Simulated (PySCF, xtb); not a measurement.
Al(F)(vinyl)2 (C4H6AlF), SMILES C=[CH][Al]([F])[CH]=C. One conformer was computed; it need not be the lowest.

Harmonic wavenumbers (cm⁻¹) from GFN2-xTB run with xtb at its own minimum, in rising order: 39, 88, 89, 108, 173, 202, 305, 366, 437, 488, 675, 784, 921, 924, 970, 976, 1030, 1035, 1228, 1240, 1403, 1414, 1622, 1624, 2903, 2904, 3032, 3034, 3076, 3082.

What does PySCF with B3LYP-D3(BJ)/def2-SVP give at its own minimum? (Estimate from the structure and the level; the computed values follow.)

79, 89, 120, 153, 205, 266, 337, 451, 492, 551, 715, 867, 996, 1000, 1003, 1004, 1061, 1063, 1269, 1275, 1420, 1426, 1641, 1644, 3095, 3096, 3112, 3113, 3180, 3184. Paired by order, the mean absolute difference is 58 cm⁻¹ and the zero-point energies are 51.7 and 54.2 kcal/mol.
